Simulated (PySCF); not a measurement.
C4H5Si, charge +1, singlet, geometry from GFN2-xTB (a state made from the parent by changing its charge); HF/6-31G, TDA in PySCF.

Input for PySCF:
```python
from pyscf import gto, scf, tdscf

mol = gto.M(
    atom='''
C     0.218682   -0.911905   -0.599599
C    -0.917450   -1.409794   -0.292337
C    -1.352408    0.041488   -0.269582
C    -0.601998    1.031247    0.264213
Si    1.216139    0.460862    0.367338
H    -1.559058   -2.263591   -0.314711
H    -2.310376    0.196960   -0.753648
H    -0.971319    2.047651    0.245972
H     2.058013    1.235365   -0.526185
H     1.675836   -0.174669    1.589678
''',
    basis='6-31g',
    charge=1,
    spin=0,
    verbose=4,
)

mf = scf.RHF(mol)
mf.kernel()
td = mf.TDA()
td.nstates = 5
td.kernel()
td.analyze()
```

Q: Write the output that PySCF gives for this input, abridged.

A: 
```
PySCF version 2.14.0

[INPUT] verbose = 4
[INPUT] num. atoms = 10
[INPUT] num. electrons = 42
[INPUT] charge = 1
[INPUT] spin (= nelec alpha-beta = 2S) = 0
[INPUT] symmetry False subgroup None
[INPUT] Mole.unit = angstrom
[INPUT] Symbol           X                Y                Z      unit          X                Y                Z       unit  Magmom
[INPUT]  1 C      0.218682000000  -0.911905000000  -0.599599000000 AA    0.413249088372  -1.723250701622  -1.133077894563 Bohr   0.0
[INPUT]  2 C     -0.917450000000  -1.409794000000  -0.292337000000 AA   -1.733729232982  -2.664124552055  -0.552436866077 Bohr   0.0
[INPUT]  3 C     -1.352408000000   0.041488000000  -0.269582000000 AA   -2.555680728671   0.078400957456  -0.509436148112 Bohr   0.0
[INPUT]  4 C     -0.601998000000   1.031247000000   0.264213000000 AA   -1.137611347536   1.948774396779   0.499290208550 Bohr   0.0
[INPUT]  5 Si     1.216139000000   0.460862000000   0.367338000000 AA    2.298169639402   0.870902961219   0.694168215145 Bohr   0.0
[INPUT]  6 H     -1.559058000000  -2.263591000000  -0.314711000000 AA   -2.946192632312  -4.277567048030  -0.594717598388 Bohr   0.0
[INPUT]  7 H     -2.310376000000   0.196960000000  -0.753648000000 AA   -4.365977884768   0.372200457494  -1.424188314326 Bohr   0.0
[INPUT]  8 H     -0.971319000000   2.047651000000   0.245972000000 AA   -1.835526889586   3.869499588692   0.464819714312 Bohr   0.0
[INPUT]  9 H      2.058013000000   1.235365000000  -0.526185000000 AA    3.889080930795   2.334501513873  -0.994345540854 Bohr   0.0
[INPUT] 10 H      1.675836000000  -0.174669000000   1.589678000000 AA    3.166871069687  -0.330076572452   3.004056046246 Bohr   0.0

nuclear repulsion = 191.905081525369
number of shells = 37
number of NR pGTOs = 154
number of NR cGTOs = 59
basis = 6-31g
ecp = {}

******** <class 'pyscf.scf.hf.RHF'> ********
method = RHF
initial guess = minao
damping factor = 0
level_shift factor = 0
DIIS = <class 'pyscf.scf.diis.CDIIS'>
diis_start_cycle = 1
diis_space = 8
diis_damp = 0
SCF conv_tol = 1e-09
SCF conv_tol_grad = None
SCF max_cycles = 50
direct_scf = True
direct_scf_tol = 1e-13
Set gradient conv threshold to 3.16228e-05
Initial guess from minao.
init E= -444.247362941624
  HOMO = -0.220890748392636  LUMO = -0.0225551870321943  gap/eV = 5.39699
cycle= 1 E= -442.669144662376  delta_E= 1.58  |g|= 0.471  |ddm|= 2.93
  HOMO = -0.626627634830431  LUMO = -0.219775945521243  gap/eV = 11.07100
cycle= 2 E= -442.756653014814  delta_E= -0.0875  |g|= 0.188  |ddm|= 1.04
  HOMO = -0.559777169700497  LUMO = -0.143613958213547  gap/eV = 11.32438
cycle= 3 E= -442.767504586641  delta_E= -0.0109  |g|= 0.0548  |ddm|=  0.3
  HOMO = -0.557386756220872  LUMO = -0.139231955795806  gap/eV = 11.37857
cycle= 4 E= -442.769163056751  delta_E= -0.00166  |g|= 0.0229  |ddm|= 0.12
  HOMO = -0.560696992550999  LUMO = -0.140915407489449  gap/eV = 11.42284
cycle= 5 E= -442.769421234493  delta_E= -0.000258  |g|= 0.00781  |ddm|= 0.0356
  HOMO = -0.559954690361347  LUMO = -0.140124132329875  gap/eV = 11.42417
cycle= 6 E= -442.769501710899  delta_E= -8.05e-05  |g|= 0.00338  |ddm|= 0.0238
  HOMO = -0.560255609293688  LUMO = -0.139915551606234  gap/eV = 11.43804
cycle= 7 E= -442.769517566183  delta_E= -1.59e-05  |g|= 0.00144  |ddm|= 0.0107
  HOMO = -0.560273472220025  LUMO = -0.139860928118418  gap/eV = 11.44001
cycle= 8 E= -442.769519702322  delta_E= -2.14e-06  |g|= 0.000416  |ddm|= 0.00467
  HOMO = -0.560294791101053  LUMO = -0.139882604186033  gap/eV = 11.44000
cycle= 9 E= -442.769519904571  delta_E= -2.02e-07  |g|= 0.000225  |ddm|= 0.0013
  HOMO = -0.560303749315259  LUMO = -0.139879148005571  gap/eV = 11.44034
cycle= 10 E= -442.769519943346  delta_E= -3.88e-08  |g|= 8.44e-05  |ddm|= 0.000619
  HOMO = -0.560305465116333  LUMO = -0.139887511622264  gap/eV = 11.44016
cycle= 11 E= -442.76951995446  delta_E= -1.11e-08  |g|= 4.06e-05  |ddm|= 0.000312
  HOMO = -0.560304591765919  LUMO = -0.139887816603763  gap/eV = 11.44012
cycle= 12 E= -442.769519957492  delta_E= -3.03e-09  |g|= 1.65e-05  |ddm|= 0.000186
  HOMO = -0.560306300063237  LUMO = -0.139890348278556  gap/eV = 11.44010
cycle= 13 E= -442.769519958026  delta_E= -5.34e-10  |g|= 8.2e-06  |ddm|= 7.63e-05
  HOMO = -0.560305980598771  LUMO = -0.139889742250682  gap/eV = 11.44011
Extra cycle  E= -442.769519958077  delta_E= -5.08e-11  |g|= 4.69e-06  |ddm|= 1.7e-05
converged SCF energy = -442.769519958077

******** <class 'pyscf.tdscf.rhf.TDA'> for <class 'pyscf.scf.hf.RHF'> ********
nstates = 5 singlet
deg_eia_thresh = 1.000e-03
wfnsym = None
conv_tol = 1e-05
eigh lindep = 1e-12
eigh level_shift = 0
eigh max_cycle = 100

Excitation energies (eV)
[4.12982471 5.77697981 6.11171723 7.37854832 7.50727159]

** Singlet excitation energies and oscillator strengths **
Excited State   1:      4.12982 eV    300.22 nm  f=0.0572
      19 -> 22       -0.17442
      19 -> 23       -0.11173
      21 -> 22        0.49176
      21 -> 23        0.33270
      21 -> 24       -0.18836
Excited State   2:      5.77698 eV    214.62 nm  f=0.0310
      20 -> 22       -0.16867
      21 -> 22       -0.42186
      21 -> 23        0.43465
      21 -> 24       -0.25263
Excited State   3:      6.11172 eV    202.86 nm  f=0.0146
      17 -> 22        0.15118
      20 -> 22        0.58447
      21 -> 23        0.24461
      21 -> 25       -0.15651
Excited State   4:      7.37855 eV    168.03 nm  f=0.2055
      18 -> 22       -0.18903
      18 -> 23       -0.11985
      19 -> 22        0.42981
      19 -> 23        0.18418
      20 -> 23        0.11249
      21 -> 22        0.18616
      21 -> 23        0.26241
      21 -> 24        0.19620
Excited State   5:      7.50727 eV    165.15 nm  f=0.0314
      19 -> 22        0.30041
      20 -> 22        0.21726
      20 -> 23       -0.12213
      21 -> 23       -0.15243
      21 -> 24       -0.46179
      21 -> 25        0.23677

** Transition electric dipole moments (AU) **
state          X           Y           Z        Dip. S.      Osc.
  1        -0.2321      0.6055      0.3801      0.5650      0.0572
  2         0.1345     -0.1098     -0.4346      0.2190      0.0310
  3         0.2484      0.1883     -0.0211      0.0976      0.0146
  4         0.2211      0.9681      0.3883      1.1370      0.2055
  5        -0.3461     -0.0034     -0.2259      0.1709      0.0314

** Transition velocity dipole moments (imaginary part, AU) **
state          X           Y           Z        Dip. S.      Osc.
  1        -0.0033      0.0234      0.0075      0.0006      0.0027
  2        -0.0485      0.0206      0.0087      0.0029      0.0090
  3         0.0129     -0.0008     -0.0047      0.0002      0.0006
  4         0.0243      0.0679      0.0989      0.0150      0.0368
  5        -0.0251     -0.0176     -0.0113      0.0011      0.0026

** Transition magnetic dipole moments (imaginary part, AU) **
state          X           Y           Z
  1        -0.4902     -0.3391      0.1441
  2        -0.5282     -0.1706     -1.0291
  3         0.0274      0.0407      0.8883
  4        -0.0985     -0.3096      0.2550
  5         0.3149      0.2479     -0.5569
```
